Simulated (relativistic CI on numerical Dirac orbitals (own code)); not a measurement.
**Level scheme of Ds XLVII**

Method of calculation: Dirac-Coulomb-Breit CI, orbitals from a KLI potential per configuration, model QED, unscaled Slater integrals (own radial code, finite nucleus).

Configuration list (outside the closed core [Kr] 4d10): 4f14.5s2.5p2, 4f14.5s.5p3, 4f14.5s2.5p.5d, 4f14.5p4, 4f14.5s2.5d2, 4f14.5s2.5p.5f, 4f14.5s.5p2.5d, 4f14.5s2.5p.5g, 4f14.5s2.5f2, 4f14.5s.5p2.5f, 4f14.5p2.5d2, 4f12.5s2.5p4, 4f14.5s2.5d.5f, 4f14.5s.5p2.5g, 4f14.5s2.5p.6s, 4f14.5p3.5d. Levels of other configurations are missing.

The lowest level is 4f14.5s2.5p2 3P_0, with 68 % of that term; Hund's rules for 4f14.5s2.5p2 give 3P with J = 0, in agreement.

| No. | Configuration | Term | J | E (eV) | % | Next component (%) | Lifetime (s) | jj configuration (%) |
| --- | --- | --- | --- | --- | --- | --- | --- | --- |
| 1 | 4f14.5s2.5p2 | 3P | 0 | 0.000 | 68 | 32 1S |  | 5p1/2^2 (100) |
| 2 | 4f14.5s2.5p2 | 3P | 1 | 234.536 | 100 |  | 1.44e-08 | 5p1/2 5p3/2 (100) |
| 3 | 4f14.5s2.5p2 | 1D | 2 | 238.049 | 65 | 34 3P | 4.10e-08 | 5p1/2 5p3/2 (100) |
| 4 | 4f14.5s.5p3 | 3P° | 2 | 342.705 | 48 | 25 5S° | 1.93e-11 | 5s 5p3/2 (99) |
| 5 | 4f14.5s.5p3 | 3D° | 1 | 355.391 | 30 | 30 1P° | 3.82e-13 | 5s 5p3/2 (97) |
| 6 | 4f14.5s2.5p.5d | 3F° | 2 | 398.039 | 75 | 20 1D° | 1.81e-11 | 5p1/2 5d3/2 (100) |
| 7 | 4f14.5s2.5p.5d | 3D° | 1 | 413.301 | 50 | 30 1P° | 1.18e-13 | 5p1/2 5d3/2 (97) |
| 8 | 4f14.5s2.5p.5d | 3P° | 2 | 447.386 | 47 | 34 3D° | 9.58e-13 | 5p1/2 5d5/2 (98) |
| 9 | 4f14.5s2.5p.5d | 3F° | 3 | 447.785 | 49 | 29 1F° | 1.24e-12 | 5p1/2 5d5/2 (99) |
| 10 | 4f14.5s2.5p2 | 3P | 2 | 475.499 | 65 | 34 1D | 2.05e-09 | 5p3/2^2 (99) |
| 11 | 4f14.5s2.5p2 | 1S | 0 | 483.570 | 67 | 32 3P | 1.74e-09 | 5p3/2^2 (99) |
| 12 | 4f14.5s.5p2.5d | 3D | 1 | 506.775 | 46 | 36 5F | 7.31e-12 | 5s 5p1/2^2 5d3/2 (100) |
| 13 | 4f14.5s.5p2.5d | 3D | 2 | 510.069 | 30 | 17 5F | 7.04e-12 | 5s 5p1/2^2 5d3/2 (98) |
| 14 | 4f14.5s.5p2.5d | 3D | 3 | 553.609 | 37 | 18 5D | 1.16e-12 | 5s 5p1/2^2 5d5/2 (99) |
| 15 | 4f14.5s.5p2.5d | 3F | 2 | 560.193 | 26 | 25 3D | 1.10e-12 | 5s 5p1/2^2 5d5/2 (98) |
| 16 | 4f14.5s.5p3 | 3D° | 2 | 572.405 | 50 | 47 5S° | 9.83e-13 | 5s 5p1/2 5p3/2^2 (99) |
| 17 | 4f14.5s.5p3 | 3D° | 3 | 580.913 | 98 | 1 4f14.5s2.5p.5d 3F° | 1.16e-12 | 5s 5p1/2 5p3/2^2 (98) |
| 18 | 4f14.5s.5p3 | 3P° | 0 | 586.020 | 97 | 3 4f14.5s2.5p.5d 3P° | 5.66e-13 | 5s 5p1/2 5p3/2^2 (97) |
| 19 | 4f14.5s.5p3 | 3S° | 1 | 593.209 | 35 | 32 3D° | 2.43e-13 | 5s 5p1/2 5p3/2^2 (97) |
| 20 | 4f14.5s.5p3 | 1D° | 2 | 593.562 | 73 | 15 3D° | 2.24e-13 | 5s 5p1/2 5p3/2^2 (95) |
| 21 | 4f14.5s.5p3 | 3P° | 1 | 594.961 | 43 | 25 1P° | 2.41e-13 | 5s 5p1/2 5p3/2^2 (99) |
| 22 | 4f14.5s2.5p.5f | 3G | 3 | 644.570 | 73 | 19 1F | 7.81e-13 | 5p1/2 5f5/2 (99) |
| 23 | 4f14.5s2.5p.5d | 3D° | 2 | 645.854 | 50 | 22 1D° | 1.40e-13 | 5p3/2 5d3/2 (95) |
| 24 | 4f14.5s2.5p.5d | 3P° | 0 | 647.616 | 97 | 3 4f14.5s.5p3 3P° | 1.67e-13 | 5p3/2 5d3/2 (97) |
| 25 | 4f14.5s2.5p.5d | 3F° | 3 | 647.624 | 49 | 35 1F° | 1.84e-13 | 5p3/2 5d3/2 (97) |
| 26 | 4f14.5s2.5p.5d | 3P° | 1 | 648.010 | 56 | 37 3D° | 1.62e-13 | 5p3/2 5d3/2 (97) |
| 27 | 4f14.5s2.5p.5f | 3F | 2 | 650.304 | 46 | 31 1D | 7.77e-13 | 5p1/2 5f5/2 (98) |
| 28 | 4f14.5s2.5p.5f | 3G | 4 | 659.852 | 43 | 31 1G | 1.14e-12 | 5p1/2 5f7/2 (99) |
| 29 | 4f14.5s2.5p.5f | 3D | 3 | 659.902 | 53 | 29 3F | 9.34e-13 | 5p1/2 5f7/2 (98) |
| 30 | 4f14.5s2.5p.5d | 3F° | 4 | 677.658 | 100 |  | 1.64e-09 | 5p3/2 5d5/2 (100) |
| 31 | 4f14.5s2.5p.5d | 3P° | 2 | 683.426 | 44 | 42 1D° | 1.58e-12 | 5p3/2 5d5/2 (98) |
| 32 | 4f14.5s2.5p.5d | 3D° | 3 | 694.225 | 63 | 35 1F° | 5.24e-13 | 5p3/2 5d5/2 (97) |
| 33 | 4f14.5s2.5p.5d | 1P° | 1 | 696.508 | 63 | 25 3P° | 8.29e-13 | 5p3/2 5d5/2 (98) |
| 34 | 4f14.5p4 | 3P | 2 | 700.867 | 61 | 30 1D | 2.63e-13 | 5p3/2^2 (91) |
| 35 | 4f14.5p4 | 1S | 0 | 708.169 | 59 | 32 3P | 2.78e-13 | 5p3/2^2 (91) |
| 36 | 4f14.5s.5p2.5d | 5D | 0 | 732.229 | 82 | 15 3P | 3.72e-12 | 5s 5p1/2 5p3/2 5d3/2 (97) |
| 37 | 4f14.5s.5p2.5d | 5D | 1 | 732.814 | 51 | 23 5F | 5.56e-12 | 5s 5p1/2 5p3/2 5d3/2 (99) |
| 38 | 4f14.5s.5p2.5d | 5F | 2 | 733.046 | 44 | 23 3F | 1.27e-12 | 5s 5p1/2 5p3/2 5d3/2 (97) |
| 39 | 4f14.5s.5p2.5d | 5F | 3 | 735.985 | 43 | 35 3F | 3.56e-12 | 5s 5p1/2 5p3/2 5d3/2 (98) |
| 40 | 4f14.5s.5p2.5d | 3G | 4 | 743.718 | 32 | 28 3F | 1.10e-11 | 5s 5p1/2 5p3/2 5d3/2 (96) |
| 41 | 4f14.5s.5p2.5d | 3F | 2 | 749.730 | 63 | 13 3P | 2.78e-13 | 5s 5p1/2 5p3/2 5d3/2 (95) |
| 42 | 4f14.5s.5p2.5d | 3D | 3 | 751.589 | 30 | 20 1F | 1.67e-13 | 5s 5p1/2 5p3/2 5d3/2 (96) |
| 43 | 4f14.5s.5p2.5d | 3P | 1 | 752.531 | 21 | 18 3D | 1.69e-13 | 5s 5p1/2 5p3/2 5d3/2 (98) |
| 44 | 4f14.5s.5p2.5d | 3D | 2 | 753.268 | 31 | 22 3P | 1.44e-13 | 5s 5p1/2 5p3/2 5d3/2 (96) |
| 45 | 4f14.5s.5p2.5f | 3F° | 2 | 754.519 | 45 | 33 5G° | 5.44e-13 | 5s 5p1/2^2 5f5/2 (99) |
| 46 | 4f14.5s.5p2.5d | 3D | 1 | 754.936 | 38 | 20 5P | 1.86e-13 | 5s 5p1/2 5p3/2 5d3/2 (98) |
| 47 | 4f14.5s.5p2.5f | 3F° | 3 | 755.117 | 30 | 14 5G° | 6.83e-13 | 5s 5p1/2^2 5f5/2 (97) |
| 48 | 4f14.5s.5p2.5d | 3G | 3 | 755.217 | 36 | 24 3F | 1.91e-13 | 5s 5p1/2 5p3/2 5d3/2 (97) |
| 49 | 4f14.5s.5p2.5d | 3D | 1 | 764.844 | 43 | 23 3P | 9.58e-14 | 5s 5p1/2 5p3/2 5d3/2 (95) |
| 50 | 4f14.5s2.5p.6s | 3P° | 0 | 764.881 | 100 |  | 1.21e-13 | 5p1/2 6s (100) |
| 51 | 4f14.5s2.5p.6s | 3P° | 1 | 765.791 | 67 | 33 1P° | 1.02e-13 | 5p1/2 6s (100) |
| 52 | 4f14.5s.5p2.5f | 3F° | 4 | 767.078 | 38 | 18 5D° | 9.44e-13 | 5s 5p1/2^2 5f7/2 (99) |
| 53 | 4f14.5s.5p2.5d | 3F | 2 | 767.781 | 32 | 24 1D | 8.85e-14 | 5s 5p1/2 5p3/2 5d3/2 (93) |
| 54 | 4f14.5s.5p2.5d | 3P | 0 | 768.135 | 74 | 17 1S | 1.00e-13 | 5s 5p1/2 5p3/2 5d3/2 (91) |
| 55 | 4f14.5s.5p2.5d | 5D | 4 | 771.147 | 47 | 34 5F | 3.25e-11 | 5s 5p1/2 5p3/2 5d5/2 (100) |
| 56 | 4f14.5s.5p2.5f | 3G° | 3 | 771.180 | 25 | 25 3F° | 8.28e-13 | 5s 5p1/2^2 5f7/2 (97) |
| 57 | 4f14.5s.5p2.5d | 3G | 5 | 780.753 | 62 | 37 5F | 3.28e-11 | 5s 5p1/2 5p3/2 5d5/2 (99) |
| 58 | 4f14.5s.5p2.5d | 3P | 2 | 781.092 | 35 | 17 5P | 8.08e-13 | 5s 5p1/2 5p3/2 5d5/2 (98) |
| 59 | 4f14.5s.5p2.5d | 3F | 3 | 786.539 | 43 | 18 5P | 7.69e-13 | 5s 5p1/2 5p3/2 5d5/2 (97) |
| 60 | 4f14.5s.5p2.5d | 3D | 3 | 790.488 | 59 | 13 1F | 5.52e-13 | 5s 5p1/2 5p3/2 5d5/2 (97) |
| 61 | 4f14.5s.5p2.5d | 3P | 1 | 790.840 | 37 | 32 3D | 7.43e-13 | 5s 5p1/2 5p3/2 5d5/2 (94) |
| 62 | 4f14.5s.5p2.5d | 1G | 4 | 791.952 | 44 | 35 3F | 7.87e-13 | 5s 5p1/2 5p3/2 5d5/2 (95) |
| 63 | 4f14.5s.5p2.5d | 1D | 2 | 792.758 | 34 | 20 3P | 6.41e-13 | 5s 5p1/2 5p3/2 5d5/2 (94) |
| 64 | 4f14.5s.5p2.5d | 3D | 3 | 795.869 | 44 | 27 3F | 2.29e-13 | 5s 5p1/2 5p3/2 5d5/2 (98) |
| 65 | 4f14.5s.5p2.5d | 3F | 4 | 798.406 | 62 | 25 3G | 3.15e-13 | 5s 5p1/2 5p3/2 5d5/2 (96) |
| 66 | 4f14.5s.5p2.5d | 3D | 1 | 798.833 | 40 | 30 1P | 4.32e-13 | 5s 5p1/2 5p3/2 5d5/2 (97) |
| 67 | 4f14.5s.5p2.5d | 3P | 0 | 804.754 | 51 | 41 1S | 5.46e-13 | 5s 5p1/2 5p3/2 5d5/2 (93) |
| 68 | 4f14.5s.5p2.5d | 3S | 1 | 804.920 | 30 | 28 3P | 3.66e-13 | 5s 5p1/2 5p3/2 5d5/2 (98) |
| 69 | 4f14.5s.5p2.5d | 3D | 2 | 806.006 | 44 | 24 1D | 2.54e-13 | 5s 5p1/2 5p3/2 5d5/2 (97) |
| 70 | 4f14.5s.5p2.5d | 1F | 3 | 806.705 | 46 | 30 3F | 2.31e-13 | 5s 5p1/2 5p3/2 5d5/2 (96) |

Energies count from the lowest computed level; ° marks odd parity; lifetimes are radiative, by E1, M1, E2, M2 decay to levels of this space only. Filled j subshells are mostly left out of the jj labels.

The mean weight of the leading LS term, summed over parents, in these 70 levels is 52 %, and that of the leading jj configuration (from the same eigenvectors) 97 %, so jj coupling describes them better and the LS labels are nominal.

At this charge energies of transitions that change n are usually good to better than 1 %, and those within a shell (Δn = 0) to a few per cent.

LS names give the leading component of a level, which can be under half, so a name can repeat, a term be missing and a line seem to break the LS rules.

Time and hardware: the run behind this took 2.2 s on one thread (processor not recorded).
